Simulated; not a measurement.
No II, 101 electrons, occupied as [Rn] 5f14 7s1 (the NIST ground configuration). All-electron calculation, scalar-relativistic Kohn-Sham, HCTH/407, spin-polarised, spherical densities, finite nucleus; open shells are filled with parallel spins first (spin-orbit coupling, left out, can overturn this in heavy ions); Fermi nuclear charge, rms radius 5.9 fm (estimated from 0.836 A^(1/3) + 0.57 fm). Program: a radial shooting solver on a logarithmic mesh with Libxc functionals.

Radial electron density D(r) = 4 pi r^2 rho(r):

```
   r/bohr * D(r) (the largest magnitude, 202, reaches the edge; | marks zero)
 0.001276 |             *
 0.001757 |                  *
   0.0024 |                         *
 0.003305 |                               *
 0.004552 |                                     *
 0.006218 |                                         *
 0.008563 |                                        *
  0.01179 |                                    *
  0.01624 |                                   *
  0.02219 |                                          *
  0.03055 |                                                     *
  0.04208 |                                                      *
  0.05748 |                                             *
  0.07916 |                                                *
    0.109 |                                                      *
   0.1489 |                                        *
   0.2051 |                                     *
   0.2824 |                                      *
   0.3859 |                   *
   0.5314 |              *
   0.7318 |            *
   0.9997 |      *
    1.377 |   *
    1.896 |*
     2.59 *
    3.567 *
    4.912 *
    6.711 *
    9.242 *
```

D(r) has 5 maxima, at r = 0.00684, 0.0361, 0.103, 0.247, 0.562 bohr, and minima at 0.0145, 0.0643, 0.179, 0.498 bohr, inside which lie 1.80, 10.72, 30.35, 63.34 electrons.

Time and hardware: the run behind this took 0.64 s of wall time on one thread (processor not recorded).
